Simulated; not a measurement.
Reactions of C₂H₉NSi₂, SMILES `C[SiH2][SiH2]C=N`.

Computed with an electronic-structure code on PBE0-D4/def2-TZVP structures; ΔE is electronic, products minus reactants. CCSD(T)/CBS is the MP2 limit (def2-TZVPP, def2-QZVPP) plus CCSD(T) − MP2 in def2-TZVPP, frozen cores. This one scheme is used for every species. DFT in def2-TZVPP. Elements past krypton have def2 core potentials. For As, Se, Sn outer-core shells are correlated without core-valence functions, which leaves a few kJ/mol of doubt a bond. Scalar relativity is left out up to krypton. One conformer a species, not always the lowest.

```csv
reaction,ωB97X-V (eV),CCSD(T)/CBS(def2) (eV)
`C[SiH2][SiH2]C=N` + `NCO[SiH2]Cl` → `N=C[SiH2][SiH2]N` + `CCO[SiH2]Cl`,-0.57,-0.62
`C[SiH2][SiH2]C=N` + `C#CBN` → `C#C[SiH2][SiH2]C` + `N=CBN`,0.04,0.01
`C[SiH2][SiH2]C=N` + `C[Se]CO` → `C[SiH2][SiH2]O` + `C[Se]CC=N`,-1.51,-1.58
`C[SiH2][SiH2]C=N` + `C[SiH](F)Cl` → `N=C[SiH2]F` + `C[SiH2][SiH](C)Cl`,0.24,0.23
`C[SiH2][SiH2]C=N` + `C=C(O)F` → `C=C(F)O[SiH2]C` + `N=C[SiH3]`,-0.90,-0.91
`C[SiH2][SiH2]C=N` + `C=CC(F)S` → `C=C[SiH2]C=N` + `C[SiH2]C(F)S`,0.02,-0.02
`C[SiH2][SiH2]C=N` + `O[AsH2]` → `C[SiH2][SiH2][AsH2]` + `N=CO`,-0.82,-0.79
`C[SiH2][SiH2]C=N` + `NBF` → `C[SiH2][SiH2]F` + `N=CBN`,0.06,0.03
`C[SiH2][SiH2]C=N` + `S[SiH](Cl)Cl` → `C[SiH2]S[SiH](Cl)Cl` + `N=C[SiH3]`,-0.66,-0.69
`C[SiH2][SiH2]C=N` + `[CH3][SnH2][SeH]` → `N=C[SiH2][SeH]` + `C[SiH2][SnH2][CH3]`,0.02,-0.01
```

Largest T1 diagnostic: 0.014, for `N=CO`.

Wall-clock times of runs on species here (5 to 14 atoms): PBE0-D4/def2-TZVPP single point (29 runs), 0.45 to 6 s each on 2 to 4 threads, plus one NVIDIA H100 GPU for 4 of the runs; CCSD(T)/def2-QZVPP single point (2 runs), 2.8 to 9.2 min each on 2 threads. They ran on various AMD EPYC, Arm Neoverse and Intel Xeon processors (where recorded). Some hosts and some GPUs were shared, and the program was a development build.
